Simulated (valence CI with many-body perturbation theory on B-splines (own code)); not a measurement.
The numbers below are computed, except where a source is named.
Ladder of approximations for Cm LV

Method: relativistic CI+MBPT: six valence electrons over a frozen Dirac-Fock core [Kr], a basis of 7 s, 7 p, 8 d, 6 f, 4 g, 1 h functions for each j, with the one-electron correlation potential Σ1, the two-electron term Σ2, the three-electron term Σ3, Breit, model QED; selected CI, second order for the rest, scaled by the run's own slope (own B-spline code, finite nucleus).

No measured spectrum was set against this ion. As an estimate, large intervals hold to a few tenths of a per cent, small ones and those within an open d or f shell to about a per cent. Among the levels kept, up to 670 cm⁻¹ of a level comes from second order outside the variational space, and about a tenth of that is noise between levels of different J, which matters for small intervals. The list stops below the first excitations out of the core. Only levels of the ground parity were solved; by the run's estimate the other parity begins above the list, which can be wrong where configurations are misplaced.

Each rung adds one term. CI alone is the Dirac-Coulomb CI over the frozen core; QED comes last and gives the full result, which names the levels. Energies are above (4d3/2^4 4d5/2^2) J=4 on the same rung, in eV.

Levels are named by their leading jj configuration (3d3/2^4 stands for four electrons in 3d with j = 3/2), which in mixed levels can hold well under half, so a name can repeat and another be missing. Letters in brackets count levels of one name in rising energy.

| Level | CI alone | + Σ1 | + Σ2 | + Σ3 | + Breit | Full |
| --- | --- | --- | --- | --- | --- | --- |
| (4d3/2^4 4d5/2^2) J=2 | 4.24 | 4.24 | 4.27 | 4.11 | 4.27 | 4.27 |
| (4d3/2^4 4d5/2^2) J=0 | 14.85 | 14.85 | 15.22 | 14.90 | 15.24 | 15.24 |
| (4d3/2^3 4d5/2^3) J=3 [a] | 66.49 | 66.68 | 67.16 | 67.18 | 66.15 | 66.32 |
| (4d3/2^3 4d5/2^3) J=4 [a] | 67.19 | 67.39 | 67.74 | 67.74 | 66.60 | 66.77 |
| (4d3/2^3 4d5/2^3) J=1 [a] | 69.06 | 69.26 | 69.88 | 69.80 | 68.89 | 69.06 |
| (4d3/2^3 4d5/2^3) J=5 | 72.57 | 72.77 | 72.83 | 72.71 | 71.33 | 71.50 |
| (4d3/2^3 4d5/2^3) J=6 | 73.27 | 73.47 | 73.42 | 73.29 | 71.71 | 71.87 |
| (4d3/2^3 4d5/2^3) J=2 [a] | 75.89 | 76.08 | 76.39 | 76.06 | 75.01 | 75.17 |
| (4d3/2^3 4d5/2^3) J=3 [b] | 76.99 | 77.19 | 77.40 | 77.17 | 76.02 | 76.18 |
| (4d3/2^3 4d5/2^3) J=0 | 81.28 | 81.48 | 81.54 | 81.21 | 80.18 | 80.34 |
| (4d3/2^3 4d5/2^3) J=1 [b] | 84.38 | 84.58 | 84.77 | 84.38 | 83.53 | 83.69 |
| (4d3/2^3 4d5/2^3) J=4 [b] | 85.26 | 85.46 | 85.60 | 85.19 | 83.99 | 84.16 |
| (4d3/2^3 4d5/2^3) J=2 [b] | 85.42 | 85.62 | 85.85 | 85.46 | 84.45 | 84.62 |
| (4d3/2^3 4d5/2^3) J=3 [c] | 85.73 | 85.93 | 86.01 | 85.58 | 84.54 | 84.71 |
| (4d3/2^2 4d5/2^4) J=2 [a] | 136.18 | 136.57 | 137.61 | 137.46 | 135.42 | 135.75 |
| (4d3/2^2 4d5/2^4) J=0 [a] | 137.36 | 137.75 | 138.92 | 138.81 | 136.86 | 137.19 |
| (4d3/2^2 4d5/2^4) J=4 [a] | 140.30 | 140.69 | 141.47 | 141.25 | 138.94 | 139.27 |
| (4d3/2^2 4d5/2^4) J=3 [a] | 141.39 | 141.78 | 142.53 | 142.31 | 140.15 | 140.48 |
| (4d3/2^2 4d5/2^4) J=5 | 143.40 | 143.80 | 144.34 | 144.11 | 141.60 | 141.94 |

Question: How does the ionisation energy move along the ladder, and which term matters most?

Answer: CI alone 3280.3, + Σ1 3283.1, + Σ2 3287.8, + Σ3 3287.7, + Breit 3285.9, + QED 3286.0 eV. The largest step is Σ2, 4.6 eV. NIST lists 3284 ± 5 eV (theoretical).

Timing: the calculation behind this took 20 min (wall time) on one thread of Intel Xeon at 2.3 GHz. The host was shared with other jobs, which can slow a run.
